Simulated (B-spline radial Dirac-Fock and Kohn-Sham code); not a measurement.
Auger decay of the 3p3/2 hole in Sg⁴⁺

System: seaborgium as Sg⁴⁺ in the configuration [Rn] 5f14 6d2 (predicted ground configuration).

Input of the calculation (task.json; shells as n, l, electrons):

```json
{"items": [{
  "Z": 106,
  "q": 4,
  "cfg": [[1, 0, 2], [2, 0, 2], [2, 1, 6], [3, 0, 2], [3, 1, 6], [3, 2, 10], [4, 0, 2], [4, 1, 6], [4, 2, 10], [4, 3, 14], [5, 0, 2], [5, 1, 6], [5, 2, 10], [5, 3, 14], [6, 0, 2], [6, 1, 6], [6, 2, 2]],
  "A": 269,
  "rrms": 5.9666,
  "do": ["binding", "quiet", "decay"],
  "holes": ["K", "L1", "L2", "L3", "M1", "M2", "M3", "M4", "M5", "N1", "N2", "N3", "N4", "N5", "N6", "N7"]
}]}
```

Command: `python xray_run.py task.json out`

The computed values come from a radial finite-basis atomic code: one-electron (LDA, Dirac) transition rates at Dirac-Fock energies. Kinetic energies are configuration averages from the vacuum level; the two-hole energies are estimated from single-hole states.

| transition | kinetic energy (eV) | width (meV) | share (%) |
| --- | --- | --- | --- |
| M3-M5N6 | 169.3 | 3290 | 24.7 |
| M3-M5N7 | 198.0 | 3930 | 29.4 |
| M3-M4O3 | 283.6 | 161 | 1.2 |
| M3-M5O1 | 381.2 | 387 | 2.9 |
| M3-M5O2 | 479.4 | 441 | 3.3 |
| M3-M5O3 | 625.4 | 355 | 2.7 |
| M3-M5O4 | 770.3 | 124 | 0.9 |
| M3-M5O5 | 792.5 | 194 | 1.5 |
| M3-M5P1 | 902.8 | 80.7 | 0.6 |
| M3-M5P2 | 938.1 | 80.6 | 0.6 |
| M3-M5O6 | 962.4 | 270 | 2.0 |
| M3-M5O7 | 966.7 | 305 | 2.3 |
| M3-N1N3 | 2135.7 | 99.2 | 0.7 |
| M3-N2N3 | 2355.9 | 132 | 1.0 |
| M3-N3N3 | 2888.6 | 153 | 1.1 |
| M3-N1N7 | 3054.0 | 102 | 0.8 |
| M3-N3N4 | 3237.8 | 235 | 1.8 |
| M3-N2N7 | 3278.5 | 83.7 | 0.6 |
| M3-N3N5 | 3332.5 | 297 | 2.2 |
| M3-N3N6 | 3787.7 | 237 | 1.8 |
| M3-N3N7 | 3814.4 | 269 | 2.0 |
| M3-N4N7 | 4161.7 | 78.9 | 0.6 |
| M3-N6N7 | 4711.4 | 291 | 2.2 |
| M3-N7N7 | 4738.4 | 116 | 0.9 |

Coster-Kronig rates are the weakest part of this model and often come out 1.5 to 2.5 times too large. The listed channels hold 88 % of the non-radiative rate. Summed by principal shells, of 13.3 eV in all: MMN 54.1 %, MMO 18.7 %, MNN 18.2 %, MNO 5.8 %, MMP 2.1 %, MNP 0.5 %.
